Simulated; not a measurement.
A nudged elastic band was laid between two geometries of CH7BN2O (12 atoms, charge 0, multiplicity 1).

Theory: RKS BHLYP-D4/6-31G.

```
movable images  : 5
climbing image  : yes
spring          : 5.0 eV/Å²
optimiser       : quadratic models (default)
start path      : IDPP
force threshold : 0.03 eV/Å
iteration limit : 60
end points      : relaxed
```

Initial state:

```xyz
12
Properties=species:S:1:pos:R:3
N -0.861 0.949 0.763
B -0.012 -0.119 0.416
N 0.254 -1.209 1.275
C 0.677 -0.047 -1.011
O 0.033 0.922 -1.891
H -1.350 1.037 1.629
H -0.945 1.725 0.137
H -0.107 -1.280 2.205
H 0.832 -1.978 1.002
H 1.700 0.309 -0.919
H 0.732 -1.022 -1.502
H -0.876 0.656 -2.069
```

Final state:

```xyz
12
Properties=species:S:1:pos:R:3
N -0.855 0.953 0.765
B -0.011 -0.118 0.416
N 0.249 -1.212 1.272
C 0.678 -0.047 -1.011
O 0.032 0.919 -1.892
H -1.345 1.041 1.631
H -0.938 1.730 0.139
H 0.822 -1.983 0.997
H -0.113 -1.283 2.201
H 1.700 0.313 -0.918
H 0.736 -1.022 -1.501
H -0.878 0.654 -2.066
```

(1) What changes between the two ends?

(2) Give the energies along the band, and the barrier.

(3) What is the geometry of the highest image?

(4) What are the harmonic wavenumbers there?

## Answers

(1) No bond is made or broken. The height of N1 over the plane of its neighbours goes from 0.03 to 0.02 Å. The two ends are copies of one structure, up to a mirror image or an exchange of like atoms.

(2) The forces met the threshold. The highest image is number 3 of 0 to 6, 0.72 eV above the ends, which have the same energy within 2 meV. A vibrational analysis at the climbing image gives one clearly imaginary mode, 549i cm⁻¹: a first-order saddle point. Limits of this set-up: no polarisation functions.

```tsv
image	path coordinate (Å)	energy (eV)	height of N1 over the plane of its neighbours (Å)
0	0.00	0.00	0.03
1	0.65	0.11	0.06
2	1.30	0.48	0.06
3	1.95	0.72	0.03
4	2.56	0.50	-0.01
5	3.18	0.14	-0.01
6	3.79	0.00	0.02
```

(3) 
```xyz
12
Properties=species:S:1:pos:R:3
N -0.555 1.082 0.869
B 0.042 -0.093 0.423
N 0.355 -1.187 1.343
C 0.387 -0.177 -1.120
O -0.129 0.946 -1.897
H -0.787 1.229 1.831
H -0.709 1.849 0.244
H -0.252 -1.970 1.471
H 1.277 -1.321 1.706
H 1.466 -0.143 -1.257
H 0.062 -1.126 -1.553
H -1.080 0.856 -2.026
```

(4) 549i, 134, 211, 257, 277, 373, 411, 497, 695, 793, 811, 867, 960, 1027, 1058, 1183, 1286, 1402, 1424, 1461, 1559, 1709, 1717, 3099, 3173, 3704, 3732, 3828, 3830, 3841 cm⁻¹.

The run took 2.1 min on 1 thread of Arm Neoverse V1, on a shared host, peak memory 0.13 GiB.
